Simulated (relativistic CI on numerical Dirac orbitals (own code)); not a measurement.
Method of calculation: Dirac-Coulomb-Breit CI, separate exchange-only KLI orbitals for each configuration, a model potential for QED, unscaled Slater integrals (own radial code, finite nucleus).

The strongest absorption lines from the ground level of an ion, among the configurations computed and to levels below about 4470 eV (vacuum wavelength in nm, gf): 0.29272 (0.12), 0.29356 (0.89), 0.29367 (0.66), 0.29419 (0.45), 0.29453 (0.091), 1.2961 (1.9), 1.3557 (1.3), 1.3998 (0.12).

**Question.** Which ion is it?
A. Rf⁸¹⁺
B. Og⁹³⁺
C. Rf⁷⁹⁺
D. Th⁶⁵⁺

**Answer.** C. Rf⁷⁹⁺ has 25 electrons and the ground level 3s²3p⁶3d⁷ ⁴F9/2; the strongest line goes to 3s²3p⁵3d⁸ ²F°7/2. The pattern of lines fixes the number of electrons, and along that sequence the line energies rise steadily with the charge (about as its square where n changes within one kind of shell, about linearly where n is kept but much faster in heavy ions where fine structure, which grows about as Z⁴, sets the gap, and irregularly where shells cross), which fixes Z. Configurations outside the model, such as inner-shell arrays, can give stronger lines. At this charge energies of transitions that change n are usually good to better than 1 %, and those within a shell (Δn = 0) to a few per cent.

LS names give the leading component of a level, which can be under half, so a name can repeat, a term be missing and a line seem to break the LS rules.

Time and hardware: the run behind this needed 2.5 s (wall time) on one thread (processor not recorded).
